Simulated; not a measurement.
Ni IV, configuration [Ar] 3d6 4s1 (not the ground configuration). Calculated with a radial shooting solver on a logarithmic mesh with Libxc functionals: scalar-relativistic Kohn-Sham, HCTH/407, spin-unpolarised, spherical densities, finite nucleus; Fermi nuclear charge, rms radius 3.7757 fm.

Local quantities along the radius. ELF = 1/(1 + alpha^2) is the electron localisation function; alpha = (tau - tau_W)/tau_unif compares the Pauli kinetic energy density with that of the uniform gas; s = |grad rho|/(2 (3 pi^2)^(1/3) rho^(4/3)) is the reduced gradient; 4 pi r^2 rho is in e/bohr. tau is taken from the large components.

r (bohr),ELF,alpha,s,4 pi r^2 rho
0.002334,1.000,0.01711,0.4868,1.017
0.003039,1.000,0.01760,0.4670,1.639
0.003989,1.000,0.01855,0.4546,2.647
0.005195,1.000,0.02006,0.4493,4.148
0.006764,1.000,0.02243,0.4504,6.371
0.008808,0.999,0.02610,0.4582,9.531
0.01147,0.999,0.03197,0.4734,13.78
0.01505,0.998,0.04216,0.4987,19.22
0.0196,0.996,0.05998,0.5350,25.06
0.02552,0.991,0.09469,0.5861,30.36
0.03324,0.972,0.1694,0.6540,33.62
0.04328,0.893,0.3456,0.7318,33.55
0.0568,0.625,0.7749,0.7758,30.37
0.07397,0.329,1.427,0.6672,27.22
0.09631,0.313,1.483,0.4096,28.03
0.1254,0.561,0.8852,0.2925,33.60
0.1646,0.784,0.5248,0.3780,38.50
0.2143,0.802,0.4970,0.5592,34.95
0.2791,0.519,0.9621,0.7515,24.09
0.3634,0.186,2.091,0.5665,16.29
0.4732,0.399,1.227,0.2166,17.40
0.6212,0.744,0.5869,0.3313,20.10
0.8088,0.763,0.5571,0.5729,16.22
1.053,0.564,0.8794,0.8981,8.759
1.371,0.223,1.868,1.263,3.523
1.786,0.116,2.765,1.428,1.409
2.344,0.230,1.828,1.840,0.5949
3.052,0.481,1.039,3.248,0.1938
3.974,0.571,0.8665,7.990,0.03181
5.175,0.340,1.393,26.37,0.001861

On this mesh the ELF has minima near r = 0.084, 0.36, 1.8 bohr, which separate the shells, and maxima near 0.19 (0.82), 0.71 (0.78), 4.0 (0.57).

Self-consistent cycle (total energy in hartree, residual of the potential): 1: -1514.556333, 7e+00; 2: -1517.372462, 3e+00; 3: -1518.447678, 3e-01; 4: -1518.458850, 4e-01; 5: -1518.474538, 3e-02; 6: -1518.474719, 3e-03; 7: -1518.474722, 2e-03; 8: -1518.474722, 1e-03; 9: -1518.474722, 9e-04; 10: -1518.474721, 3e-04; 11: -1518.474721, 4e-05; 12: -1518.474721, 9e-05; 13: -1518.474721, 2e-05; 14: -1518.474721, 2e-05; 15: -1518.474721, 7e-06; 16: -1518.474721, 4e-06; 17: -1518.474721, 3e-07; 18: -1518.474721, 3e-08; 19: -1518.474721, 2e-08; 20: -1518.474721, 2e-08; 21: -1518.474721, 3e-09.

Time and hardware: the calculation behind this took 0.1 s (wall time) on one thread of Arm Neoverse V2. The host was shared with other jobs.
